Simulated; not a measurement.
Results of a calculation; reference values are marked as such.
Md52+, 49 electrons, occupied as [Kr] 4d10 4f3.

Level of theory: scalar-relativistic Kohn-Sham, SCAN, spin-polarised, spherical densities, finite nucleus; open shells are filled with parallel spins first (spin-orbit coupling, left out, can overturn this in heavy ions); meta-GGA in the generalised Kohn-Sham scheme; Fermi nuclear charge, rms radius 5.89 fm (estimated from 0.836 A^(1/3) + 0.57 fm) (a radial shooting solver on a logarithmic mesh with Libxc functionals).

Energy parts (eV):
total: -918399.73
kinetic: 1139448.02
electron-nucleus: -2243374.03
Hartree: 197921.27
exchange-correlation: -12395.00

Orbitals (lengths in bohr, moments of r in powers of bohr; r(90%) holds 90 % of the orbital's charge):
orbital	occ.	eigenvalue (eV)	<r^2>	<r^4>	r(90%)
1s up	1	-148899.7	0.0001987	1.171e-07	0.0221
1s down	1	-148899.7	0.0001987	1.171e-07	0.0221
2s up	1	-30973.93	0.002928	0.00001522	0.0777
2s down	1	-30973.49	0.002927	0.00001522	0.0777
2p up	3	-25280.52	0.002773	0.00001546	0.0779
2p down	3	-25280.09	0.002772	0.00001545	0.0779
3s up	1	-9904.884	0.01860	0.0005214	0.187
3s down	1	-9898.000	0.01858	0.0005201	0.187
3p up	3	-8344.446	0.02069	0.0006664	0.200
3p down	3	-8336.331	0.02066	0.0006646	0.199
3d up	5	-7193.916	0.01734	0.0005164	0.188
3d down	5	-7187.235	0.01731	0.0005144	0.188
4s up	1	-4275.500	0.07752	0.008406	0.373
4s down	1	-4264.877	0.07768	0.008441	0.373
4p up	3	-3728.664	0.08949	0.01132	0.402
4p down	3	-3719.181	0.08969	0.01138	0.402
4d up	5	-3273.742	0.09133	0.01223	0.412
4d down	5	-3263.784	0.09160	0.01230	0.412
4f up	3	-2868.820	0.07698	0.009290	0.388

The highest occupied level is 4f up at -2868.8 eV. Summed over all electrons, <r^2> = 2.196 bohr^2, which gives a Langevin (diamagnetic) susceptibility term of -1.74 x 10^-6 cm^3/mol. The density falls to 0.001 e/bohr^3 at r = 0.83 bohr. For comparison, the ionisation energy in NIST's Atomic Spectra Database is 2860 eV (theoretical). In exact Kohn-Sham theory the highest level is minus the ionisation energy, but local and semilocal functionals leave it too shallow, through self-interaction and a potential that decays too fast; potentials with the right tail come closer.

Empty levels of this run are not shown, since the potential may be unsettled where no density lies.

The run behind this took 0.2 s (wall time) on one thread (processor not recorded).
